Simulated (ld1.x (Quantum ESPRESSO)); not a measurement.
Ranking TM potentials for astatine (At)

All share these settings but for the change named:

ld1.x (Quantum ESPRESSO) 7.5 input, shortened:

```
&input
   title='At', zed=85., rel=1, dft='PBE', iswitch=3,
   config='[Xe] 4f14 5d10 6s2 6p5'
 /
 &inputp
   pseudotype=2, tm=.true., lloc=0,
   nlcc=.false.
 /
2
6P  2  1   5.00   0.00  2.30  2.30  0.0
6S  1  0   2.00   0.00  1.65  1.65  0.0
 &test
   configts(1)='6s2 6p5'
 /
```

Test errors are all-electron minus pseudo excitation energies from the reference, over 6s2 6p4; 6s2 6p3; 6s2 6p2; 6s2 6p1; 6s1 6p5; 6s2 6p4.5; 6s2 6p5.3. None of these files shows a bound ghost.

The base gives 94.2 meV.

Of 10 variants that were run, those that failed, showed a ghost or another fault, or gave nearly equal values are left out.

A variant can come out equal or close to the base, since the largest error may sit in a test that the change hardly touches while other tests move.

(1) Rank these variants by their largest absolute test error, smallest first.
A. wave 6s (bound): rc 1.65 bohr becomes 6s (bound): rc 1.78 bohr
B. wave 6p (bound): rc 2.30 bohr becomes 6p (bound): rc 3.02 bohr
C. functional LDA (PZ)
D. core correction a·sin(br)/r model core inside 0.78 bohr

Answers

(1) A (99.0 meV), C (144.2 meV), B (241.5 meV), D (294.4 meV).

Cost: 5 timed runs behind this needed 1.6 to 2.2 s of wall time each (median 1.7 s), on one thread (processor not recorded).
